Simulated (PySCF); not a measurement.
CH8Ge2. Atoms are numbered in the order given.

```xyz
11

Ge     1.6537     0.0000    -0.1033
C      0.0000     0.0000     0.9580
Ge    -1.6537     0.0000    -0.1033
H      2.8867     0.0000     0.8214
H      1.7049    -1.2516    -0.9995
H      1.7049     1.2516    -0.9995
H      0.0000     0.8886     1.6102
H      0.0000    -0.8886     1.6102
H     -1.7049    -1.2516    -0.9995
H     -1.7049     1.2516    -0.9995
H     -2.8867     0.0000     0.8214
```

Coordinates come from a TPSSh-D3(BJ)/def2-SVP optimisation.

The numbers are results of PBE/def2-TZVP run with PySCF, not measurements.

Atomic charges (e):

| atom | Löwdin | meta-Löwdin | IAO |
|---|---|---|---|
| Ge1 | 0.34 | 0.30 | 0.43 |
| C2 | -0.63 | -0.58 | -0.73 |
| Ge3 | 0.34 | 0.30 | 0.43 |
| H4 | -0.05 | -0.05 | -0.07 |
| H5 | -0.06 | -0.05 | -0.08 |
| H6 | -0.06 | -0.05 | -0.08 |
| H7 | 0.14 | 0.14 | 0.16 |
| H8 | 0.14 | 0.14 | 0.16 |
| H9 | -0.06 | -0.05 | -0.08 |
| H10 | -0.06 | -0.05 | -0.08 |
| H11 | -0.05 | -0.05 | -0.07 |
